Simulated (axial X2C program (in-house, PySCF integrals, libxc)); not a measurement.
Spin–orbit effects down a group: molecules with At, PBE0

All values come from calculations with an in-house all-electron X2C program for linear molecules (integrals from PySCF), spin-free (one-electron X2C) or two-component (2c: spin–orbit coupling with atomic mean-field Coulomb and Gaunt terms, which also bring small scalar terms), in Dyall basis sets with cores contracted in-house; open shells are unrestricted.

Basis sets: At dyall-cv3z, At dyall-v3z, Be dyall-cv3z, Ca dyall-cv3z, Mg dyall-v3z.

| molecule | spin-free state | Re (Å) | ωe (cm⁻¹) | De (eV) | 2c state | Re 2c (Å) | ωe 2c (cm⁻¹) | De 2c (eV) |
| --- | --- | --- | --- | --- | --- | --- | --- | --- |
| BeAt | M_S = 1/2, Λ = 0 | 2.269 | 565.9 | 2.59 | Ω = 1/2 | 2.295 | 531.1 | 1.83 |
| MgAt | M_S = 1/2, Λ = 0 | 2.673 | 283.9 | 2.07 | Ω = 1/2 | 2.709 | 261.1 | 1.35 |
| CaAt | M_S = 1/2, Λ = 0 | 2.908 | 216.7 | 2.96 | Ω = 1/2 | 2.928 | 208.1 | 2.20 |

Each entry is the lowest single determinant of a limited PBE0 search at one distance. De goes to single-determinant-based atoms at the same level (for ions the charge split of lowest energy) and is withheld (n/a) where an atom does not fit its ground term or J level. Main or longest-lived isotopes. The functionals have no current term, which raises determinants with orbital currents.

Timing: 6 timed runs behind this (inputs of 2 atoms) took 5.8 to 19 s of wall time each (median 11 s), on 1 to 2 threads of Arm Neoverse V1 (where recorded). Some hosts were shared with other jobs, which can slow a run.
